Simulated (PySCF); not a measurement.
Compound: InH2(OEt), C2H7InO.
Bonds: In1–O4, O4–C5, C5–C6. Hydrogens: H2, H3 on In1; H7, H8 on C5; H9, H10, H11 on C6.

The closed-shell ground state was solved at several levels (PySCF, density fitting, gas phase). The structure is a single PBE0-D3(BJ)/def2-SVP conformer in the gas phase; no vibrational or solvent corrections. Atoms past krypton carry effective core potentials; spin–orbit coupling is left out.

```json
{"level": "PBE0/pcSseg-1 (def2-TZVP on In)", "basis functions": "136", "HOMO (eV)": "-7.16", "LUMO (eV)": "-1.48", "gap (eV)": "5.68", "dipole (D)": "1.53"}
{"level": "KT2/pcSseg-1 (def2-TZVP on In)", "basis functions": "136", "HOMO (eV)": "-5.93", "LUMO (eV)": "-2.25", "gap (eV)": "3.68", "dipole (D)": "1.31"}
```

(1) Estimate the row for B3LYP/def2-SVPD, a basis of 151 functions; the other rows only guide the guess.

(2) Over all these levels, which gives the widest orbital gap and which the narrowest?

(3) How far do the dipole and the HOMO energy spread over the levels?

## Answers

(1) HOMO -7.02 eV, LUMO -1.80 eV, gap 5.22 eV, dipole 1.58 D.

(2) PBE0/pcSseg-1 (def2-TZVP on In) (global hybrid, 25 % exact exchange) has the widest, 5.68 eV, and KT2/pcSseg-1 (def2-TZVP on In) (GGA) the narrowest, 3.68 eV. The two share the basis. From the narrowest to the widest the HOMO moves by -1.23 eV and the LUMO by +0.77 eV.

(3) The dipole runs from 1.31 to 1.58 D (mean 1.47 D) and the HOMO from -7.16 to -5.93 eV.

Wall-clock times with 11 atoms in the input: KT2/pcSseg-1 In:def2-TZVP NMR shielding, 12 s; PBE0/pcSseg-1 In:def2-TZVP NMR shielding, 12 s; TDDFT B3LYP/def2-SVPD, 56 s. They ran on one thread (processor not recorded). This isn't a like-for-like benchmark.
